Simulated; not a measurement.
Reactions of C₂H₅BF₂O (`CBC(O)(F)F`).

Gas-phase electronic energies from the program, PBE0-D4/def2-TZVP geometries. CCSD(T)/CBS adds triple-zeta CCSD(T) − MP2 to the extrapolated MP2 energy (def2 sets, frozen cores). This one scheme is used for every species. DFT in def2-TZVPP. def2 core potentials past Kr. For Ge, I outer-core shells are correlated without core-valence functions, which leaves a few kJ/mol of doubt a bond. Scalar relativity is left out up to krypton. Each species was taken in one conformer, which may not be the lowest. Close contacts that the SMILES don't draw, and that count in the energies: Cl···B 2.39 Å in `CBC(F)Cl`.

```tsv
reaction	B2PLYP (kJ/mol)	r2SCAN-D4 (kJ/mol)	HF/CBS(def2) (kJ/mol)	CCSD(T)/CBS(def2) (kJ/mol)
`CBC(O)(F)F` + H₂S → `CBS` + `OC(F)F`	-118	-116	-117	-115
`CBC(O)(F)F` + `O[SiH2][SiH3]` → `CBO[SiH2][SiH3]` + `OC(F)F`	-161	-155	-173	-159
`CBC(O)(F)F` + HI → `CBI` + `OC(F)F`	-98	-94	-102	-100
`CBC(O)(F)F` + `FCCl` → `CBC(F)Cl` + `OC(F)F`	-30	-33	-23	-31
`CBC(O)(F)F` + H–F → `OC(F)(F)F` + `BC`	14	11	-18	25
`CBC(O)(F)F` + CH₄ → `CC(O)(F)F` + `BC`	6	10	-10	4
`CBC(O)(F)F` + `[SH][GeH3]` → `CB[S][GeH3]` + `OC(F)F`	-114	-113	-110	-115
`CBC(O)(F)F` + `O[SiH2]I` → `CB[SiH](O)I` + `OC(F)F`	-6	-10	2	-10
```

Largest T1 diagnostic: 0.013, for `CBO[SiH2][SiH3]`.

Wall times of runs on species here (2 to 14 atoms): PBE0-D4/def2-TZVPP single point (19 runs), 0.15 to 14 s each; PBE0-D4/def2-TZVP vibrational analysis (15 runs), 1.2 s to 4.1 min each. They ran on 2 to 4 threads of various AMD EPYC, Arm Neoverse and Intel Xeon processors (where recorded). Some hosts were shared, and the program was a development build.
